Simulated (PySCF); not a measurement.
## Where the electron goes

Compound: CF3COOCH3, C₃H₃F₃O₂.
Atom-mapped SMILES: `[CH3:1][O:2][C:3](=[O:4])[C:5]([F:6])([F:7])[F:8]` (hydrogens: H9, H10, H11 on C1)

Cartesian coordinates in Å at the GFN2-xTB level; atoms count from 1:
```xyz
11
C3H3F3O2 angstrom
C     -1.8791    0.1370    0.3318
O     -0.4982    0.5038    0.3465
C      0.3605   -0.4302    0.0044
O      0.1252   -1.5553   -0.3178
C      1.8035    0.1544    0.0808
F      1.9472    1.1986   -0.7433
F      2.0844    0.5814    1.3174
F      2.7168   -0.7527   -0.2523
H     -2.0559   -0.6858    1.0258
H     -2.4261    1.0242    0.6376
H     -2.1729   -0.1729   -0.6719
```

The calculation used TDDFT CAM-B3LYP/def2-SVPD, vertical, gas phase, core orbitals frozen in the response in PySCF.

Frontier orbitals with the atoms that hold most of them (Löwdin shares over 4%, at most four atoms; ? is withheld):

```tsv
orbital	ε (eV)	atoms
LUMO+2	1.73	C5 13%, O2 11%, C1 11%, H9 10%
LUMO+1	0.96	C1 29%, C3 16%, H10 9%, O2 9%
LUMO	0.12	?
HOMO	-10.73	O4 63%, C3 10%, O2 9%, C5 7%
HOMO-1	-11.31	?
HOMO-2	-12.63	O2 40%, C1 20%, O4 9%, H10 7%
HOMO-3	-13.64	O4 29%, C1 19%, C3 16%, H11 8%
```

(1) Which atoms hold the LUMO, and with what shares?

(2) Give the leading atoms of the HOMO-1.

(3) The HOMO–LUMO gap is 10.85 eV. Where does the response calculation put the lowest singlet, and from which orbitals?

(4) One configuration dominates each of S1, S2, S3, S4 and S5. Which, and how do the shares of the two leading atoms of either orbital change from the occupied to the empty one?

Results:

(1) C3 (bonded to C and 2 O) 35%; O4 (bonded to C) 30%; O2 (bonded to 2 C) 14%; C5 (bonded to C and 3 F) 7%. By element: oxygen 45%, carbon 42% or more.

(2) O2 (bonded to 2 C) 44%; O4 (bonded to C) 26%; C1 (bonded to O and 3 H) 11%; C3 (bonded to C and 2 O) 7%. By element: oxygen 70%, carbon 18% or more.

(3) S1 is at 5.78 eV (f = 0.0010), 5.07 eV below the gap, made of HOMO→LUMO (98%). Without the coupling terms of the response equations the lowest excitation would equal the gap.

(4) 
- S1 (5.78 eV, f 0.0010), HOMO→LUMO (98%): O4 63% → 30%, C3 10% → 35%; low, almost dark, from the terminal oxygen into the C=O bond, the pattern of n→π*
- S2 (8.04 eV, f 0.121), HOMO-1→LUMO (91%): O2 44% → 14%, O4 26% → 30%, C3 7% → 35%
- S3 (8.46 eV, f 0.0002), HOMO-2→LUMO (91%): O2 40% → 14%, C1 20% → at most 8%, C3 at most 7% → 35%, O4 9% → 30%
- S4 (8.69 eV, f 0.043), HOMO→LUMO+1 (80%): O4 63% → at most 10%, C3 10% → 16%, C1 at most 7% → 29%
- S5 (9.04 eV, f 0.025), HOMO-1→LUMO+1 (88%): O2 44% → 9%, O4 26% → at most 10%, C1 11% → 29%, C3 7% → 16%

One conformer stands for the species.

Timing: the TDDFT CAM-B3LYP/def2-SVPD run behind this (11 atoms in its input) needed 35 s (wall time) on one thread (processor not recorded).
